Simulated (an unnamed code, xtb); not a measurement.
C3H8BBr: which of two structures lies lower

Structure X is a singlet given by its coordinates and structure Y is `BC[C@@H](C)Br`, a singlet. Both are isolated molecules in the gas phase, relaxed with r2SCAN-D4/def2-SVP; the shapes shown needn't be the lowest conformers.

X (Å):

```xyz
13

C    -1.4831    0.0879    2.6082
C    -0.7939   -0.1825    1.3009
C     0.0761    0.9463    0.7625
B    -1.9781   -1.0343    3.5786
Br   -0.1405    0.1952    4.1729
H    -1.5942   -2.1641    3.3916
H    -2.8362   -0.7893    4.3895
H    -1.9797    1.0686    2.6508
H    -0.2286   -1.1270    1.3711
H    -1.6249   -0.3838    0.5942
H    -0.4967    1.8831    0.6670
H     0.9263    1.1392    1.4356
H     0.4811    0.6968   -0.2299
```

Close contacts (Å): C1–C2 1.50, C1–B4 1.56, C1–Br5 2.06, C2–C3 1.52, B4–Br5 2.29, C1–H8 1.10, C2–H9 1.10, C2–H10 1.11, C3–H11 1.10, C3–H12 1.10, C3–H13 1.10, B4–H6 1.21, B4–H7 1.21.

Y (Å):

```yaml
atoms:
  - { symbol: C, position_ang: [-0.3727, 1.1073, 0.8102] }
  - { symbol: C, position_ang: [-0.4241, 2.1544, -0.2849] }
  - { symbol: C, position_ang: [-1.1726, 1.6965, -1.5198] }
  - { symbol: B, position_ang: [0.5295, -0.1350, 0.5477] }
  - { symbol: Br, position_ang: [-1.2814, 3.8244, 0.4020] }
  - { symbol: H, position_ang: [1.3632, -0.1377, -0.3306] }
  - { symbol: H, position_ang: [0.4514, -1.0922, 1.2811] }
  - { symbol: H, position_ang: [0.1099, 1.5265, 1.7234] }
  - { symbol: H, position_ang: [-1.3858, 0.8333, 1.1568] }
  - { symbol: H, position_ang: [0.5904, 2.4909, -0.5454] }
  - { symbol: H, position_ang: [-1.1980, 2.4765, -2.2937] }
  - { symbol: H, position_ang: [-0.6668, 0.8090, -1.9398] }
  - { symbol: H, position_ang: [-2.2086, 1.4181, -1.2710] }
```

Quicker runs give these differences E(Y) − E(X): GFN2-xTB +18.8 kJ/mol; HF/STO-3G +21.6 kJ/mol (at GFN2-xTB geometries); r2SCAN-D4/def2-SVP//GFN2-xTB +16.1 kJ/mol.

Problem. Estimate E(Y) − E(X) at the level CCSD(T)/def2-SVP + ΔMP2/def2-TZVPP.

Solution. Calculated at CCSD(T)/def2-SVP + ΔMP2/def2-TZVPP: E(Y) − E(X) = +18.4 kJ/mol, so structure X lies lower.

How the difference moves with the method:

```tsv
level	geometry	E(Y) − E(X) (kJ/mol)	departure from the last row (kJ/mol)	job, with rough time for the two
GFN2-xTB	GFN2-xTB	+18.8	+0.4	optimisation
HF/STO-3G	GFN2-xTB	+21.6	+3.3	single point, 1.9 s
r2SCAN-D4/def2-SVP//GFN2-xTB	GFN2-xTB	+16.1	−2.2	single point, 11 s
r2SCAN-D4/def2-SVP	r2SCAN-D4/def2-SVP	+18.9	+0.5	optimisation, 1.7 min
HF/def2-SVP	r2SCAN-D4/def2-SVP	−3.4	−21.7	part of the CCSD(T) run
MP2/def2-SVP	r2SCAN-D4/def2-SVP	+13.5	−4.9	part of the CCSD(T) run
CCSD(T)/def2-SVP	r2SCAN-D4/def2-SVP	+14.4	−4.0	single point
CCSD(T)/def2-SVP + ΔMP2/def2-TZVPP	r2SCAN-D4/def2-SVP	+18.4		single point, 2.9 min
```

HF/def2-SVP puts the two in the other order. The largest departure from CCSD(T)/def2-SVP + ΔMP2/def2-TZVPP is that of HF/def2-SVP, 21.7 kJ/mol. The last row adds to CCSD(T) the change of the MP2 difference between the two basis sets, here +4.0 kJ/mol.

With thermal terms from frequencies at re-optimised GFN2-xTB minima (ideal gas, soft modes damped towards free rotors, one conformer each, 298.15 K, 1 atm): the zero-point term adds −5.2 kJ/mol; ΔH is +14.6 and ΔG +11.7 kJ/mol.

The correlated steps freeze 13 core orbitals; the filled d shell of Br is correlated, in a basis made for valence electrons. Mirror images aren't counted in ΔG. Run with the unnamed code, xtb 6.7.1; the last row on 2 threads of AMD EPYC (Zen 3) on a shared host.
